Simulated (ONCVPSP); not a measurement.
**Which setting gave this result? (Ac, ONCV)**

Base potential:

* Element: Ac
* Generator: ONCVPSP 4.0.1
* Type: optimised norm-conserving Vanderbilt (ONCV)
* Functional: revPBE
* Relativity: fully relativistic
* Frozen core: [Xe] 4f14 5d10
* Valence charge: 11
* Reference configuration: 6s2 6p6 6d1 7s2
* Partial waves: 6s+7s: rc 2.95 bohr, ncon 5, nbas 9, qcut 3.8 1/bohr, 3 projectors, debl 1 Ha; 6p: rc 2.10 bohr, ncon 3, nbas 6, qcut 4 1/bohr, 2 projectors, debl 1.2 Ha; 6d: rc 3.05 bohr, ncon 5, nbas 10, qcut 3.6 1/bohr, 1 projector; f scattering state at 0.04 Ha: rc 2.10 bohr, ncon 3, nbas 7, qcut 5.5 1/bohr, local
* Local potential: the f channel
* Core correction: Teter function, fcfact 4.75, rcfact 1.75

Open shells are filled in proportion to 2j + 1.

Cutoffs, loose and tight: the cutoffs (Ha) at which the residual kinetic energy of the hardest occupied pseudo-wave falls to 1 and 0.1 mHa per electron. They do not see the model core or the augmentation charge, which bear on the density cutoff. Test errors are all-electron minus pseudo excitation energies from the reference, over the configurations 6s2 6p6 6d1 7s1; 6s2 6p6 6d1 7s0; 6s2 6p6 6d0 7s0; 6s2 6p6 6d1.5 7s1.5; variants that change the core or the reference have their own tests. The largest error is taken over the tests solved by every variant that gives reliable tests at all, those not shown here included: 6s2 6p6 6d1 7s0; 6s2 6p6 6d1 7s1; 6s2 6p6 6d1.5 7s1.5.

Only the scale of all radii but the core radius (base = 1) is moved:

```tsv
scale of all radii but the core radius (base = 1)	cutoff, loose	cutoff, tight	bound ghosts	largest test error (meV)
0.78	35 Ha	57 Ha	p1/2	-87
0.86	29 Ha	49 Ha	p3/2	-91
0.92	24 Ha	42 Ha	none	-93
0.99	9.9 Ha	28 Ha	none	-95 over the solved tests; 1 of 4 tests not solved or not reliable
1.08	7.2 Ha	20 Ha	none	-97
1.14	6.5 Ha	14 Ha	p1/2	-98
1.33	4.8 Ha	6.3 Ha	p3/2, p1/2	-104
```

Q: One more run gave cutoff, loose: 5.0 Ha; cutoff, tight: 7.6 Ha; bound ghosts: p3/2, p1/2; largest test error (meV): -100. Which value of the scale of all radii but the core radius (base = 1) was used?

A: 1.23. The loose cutoff moves one way along this sweep, from 35 Ha at 0.78 to 4.8 Ha at 1.33, which places the run between 1.14 and 1.33.

Timing: 9 timed runs behind this needed 5.4 to 6.7 s of wall time each (median 5.7 s), on one thread (processor not recorded).
